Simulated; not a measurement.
`N[Si]1(O)C[SiH2]1` at its PBE0-D4/def2-TZVP geometry, where that method's forces vanish. The species carries charge 0 and has multiplicity 1.

| atom | x (Å) | y (Å) | z (Å) |
| --- | --- | --- | --- |
| N1 | -1.586 | 1.237 | 0.383 |
| Si2 | -0.650 | -0.058 | -0.183 |
| O3 | -1.647 | -1.165 | -0.872 |
| C4 | 0.719 | -0.574 | 0.956 |
| Si5 | 1.548 | 0.038 | -0.687 |
| H6 | -1.327 | 1.734 | 1.217 |
| H7 | -2.191 | 1.773 | -0.217 |
| H8 | -1.295 | -1.602 | -1.649 |
| H9 | 0.933 | -0.035 | 1.878 |
| H10 | 0.817 | -1.650 | 1.107 |
| H11 | 2.324 | 1.298 | -0.541 |
| H12 | 2.353 | -0.995 | -1.393 |

Problem. For each bond, give half the difference of the two atoms' forces along it (eV/Å; positive pushes the atoms apart) under PBE-D4, r2SCAN-D4, B3LYP-D4, ωB97M-V in def2-TZVPP. (Estimate.)

Solution. The program gave:
| bond | length (Å) | PBE-D4 | r2SCAN-D4 | B3LYP-D4 | ωB97M-V |
| --- | --- | --- | --- | --- | --- |
| N1–Si2 | 1.695 | 0.06 | 0.02 | 0.05 | 0.08 |
| N1–H6 | 1.005 | 0.18 | 0.01 | -0.02 | -0.02 |
| N1–H7 | 1.006 | 0.18 | 0.02 | -0.02 | -0.04 |
| Si2–O3 | 1.642 | 0.30 | 0.07 | 0.11 | 0.11 |
| Si2–C4 | 1.854 | -0.07 | -0.03 | 0.03 | -0.08 |
| Si2–Si5 | 2.257 | -0.10 | -0.02 | 0.07 | -0.02 |
| O3–H8 | 0.959 | 0.34 | 0.01 | -0.03 | -0.07 |
| C4–Si5 | 1.940 | 0.12 | 0.08 | 0.17 | 0.05 |
| C4–H9 | 1.089 | 0.08 | -0.01 | -0.07 | -0.05 |
| C4–H10 | 1.091 | 0.10 | -0.02 | -0.09 | -0.04 |
| Si5–H11 | 1.486 | 0.06 | -0.03 | -0.11 | -0.11 |
| Si5–H12 | 1.488 | 0.05 | -0.02 | -0.10 | -0.12 |

B3LYP here is the variant with VWN-RPA as its local correlation; programs differ in this.

Wall-clock times of runs on this molecule (12 atoms): PBE-D4/def2-TZVPP single point, 2.9 s; PBE0-D4/def2-TZVPP single point, 3.6 s; r2SCAN-D4/def2-TZVPP single point, 4.9 s; B3LYP-D4/def2-TZVPP single point, 6 s; wB97M-V/def2-TZVPP single point, 12 s; PBE0-D4/def2-TZVP relaxation, 87 s. They ran on 4 threads of Intel Xeon Platinum 8259CL. The hosts were shared, so the times are rough. The program was a development build.
